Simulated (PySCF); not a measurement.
Structure problem from calculated spectra and properties.

Elements present: C, F, H and Si. Monoisotopic mass: 90.0301 u.

- 1H NMR: chemical shifts (computed TMS as zero) by class: 4.77 (1 H), 4.12 (3 H), 0.87 (1 H), 0.76 (1 H), 0.02 (1 H) ppm [GIAO PBE/pcSseg-2]
- Valence photoelectron: vertical ionisation energy: 10.61 eV [ΔSCF CAM-B3LYP/def2-SVPD]
- NMR, other nuclei: isotropic shieldings of nuclei other than C and H, by class: 394 (1 F), 391 (1 Si) ppm [GIAO PBE/pcSseg-2]
- Rotational structure: rotational constants A, B, C: 6.423, 2.908, 2.321 GHz [PBE0-D3(BJ)/def2-SVP]
- Polarisability: 62.3 au [CAM-B3LYP/def2-SVPD]
- 13C NMR: chemical shifts (computed TMS as zero) by class: 78.5 (1 C), 14.5 (1 C), 2.1 (1 C) ppm [GIAO PBE/pcSseg-2]
- Dipole: 2.05 D [CAM-B3LYP/def2-SVPD]
- UV, first state: lowest singlet excitation: 7.84 eV (158 nm, f = 0.008) [TDDFT CAM-B3LYP/def2-SVPD]
- XPS: Si2p3/2 106.7, C1s 290.6, C1s 291.0, C1s 293.1, F1s 692.6, Si1s 1846.5 eV [ΔSCF SCAN, pcX-2 on the ionised atom, pcseg-1 elsewhere, spin-free X2C, 2p3/2 from a spin–orbit splitting computed afterwards within the 2p shell]

The electronic properties come from PySCF, for the isolated species, density fitting. Levels stand in brackets. Isolated species at its PBE0-D3(BJ)/def2-SVP geometry, gas phase. NMR classes are plain means over equivalent atoms (diastereotopic ones count apart unless rotation or inversion swaps them), as if these changed places fast.

Question: Which formula fits the mass and the elements?

Answer: C3H7FSi (calculated 90.0301). No other formula that holds each of these elements comes within 0.0003 u with a fitting electron parity and a possible valence count.

Question: What is the compound? Reason from the data.

Answer: Numbering: `[F:1][C@@H:2]1[CH2:3][C@@H:4]1[SiH3:5]`. Its formula, C3H7FSi, gives 1 degree of unsaturation: 1 ring and 0 π bonds in the structure found. 3 carbons fall into 3 classes; from least to most shielded: sp3 C–F carbon [C2] (78.5 ppm), three-membered-ring carbon [C3] (14.5 ppm), ring sp3 carbon bound to silicon [C4] (2.1 ppm). Hydrogen classes from least to most shielded: 1 H on an sp3 C–F carbon, C2 (4.77 ppm), 3 H on an SiH3 silicon, Si5 (4.12 ppm, a mean of values up to 0.5 ppm apart in this geometry), 1 H on a three-membered-ring carbon, C3 (0.87 ppm), 1 H on a three-membered-ring carbon, C3 (0.76 ppm), 1 H on an sp3 carbon bound to silicon, C4 (0.02 ppm). The other shieldings belong to: 394 ppm, alkyl fluorine [F1]; 391 ppm, SiH3 silicon [Si5]. The core levels belong to: Si2p3/2 106.7 eV, SiH3 silicon [Si5]; C1s 290.6 eV, sp3 carbon bound to silicon [C4]; C1s 291.0 eV, three-membered-ring carbon [C3]; C1s 293.1 eV, sp3 C–F carbon [C2]; F1s 692.6 eV, alkyl fluorine [F1]; Si1s 1846.5 eV, SiH3 silicon [Si5]. The first electron is taken from the HOMO, whose largest Löwdin shares are 0.28 on the sp3 C–F carbon, 0.21 on the sp3 carbon bound to silicon, 0.18 on the alkyl fluorine and 0.14 on the three-membered-ring carbon. The optimised geometry has point group C1 and is an asymmetric top. Structure: `F[C@@H]1C[C@@H]1[SiH3]`. Computed isomers that give other values at the same levels: `F[SiH]1CCC1` (13C chemical shifts (computed TMS as zero) by class: 24.3 (2 C), 14.3 (1 C) ppm); `F[C@H]1CC[SiH2]1` (13C chemical shifts (computed TMS as zero) by class: 91.4 (1 C), 37.4 (1 C), -1.3 (1 C) ppm); `C[C@@H]1[SiH2][C@@H]1F` (13C chemical shifts (computed TMS as zero) by class: 84.8 (1 C), 14.4 (1 C), 11.5 (1 C) ppm). The assignments are read from this structure; whether some other isomer fits the data as well wasn't checked. The mirror image fits equally.

Run times: 7 timed runs behind this (inputs of 12 atoms) took 16 s to 2 min of wall time each (median 47 s), on one thread (processor not recorded). Among them: PBE0-D3(BJ)/def2-SVP geometry optimisation, 16 s; PBE/pcSseg-2 NMR shielding (4 runs), 36 to 48 s each; TDDFT CAM-B3LYP/def2-SVPD, 2 min. This isn't a like-for-like benchmark.
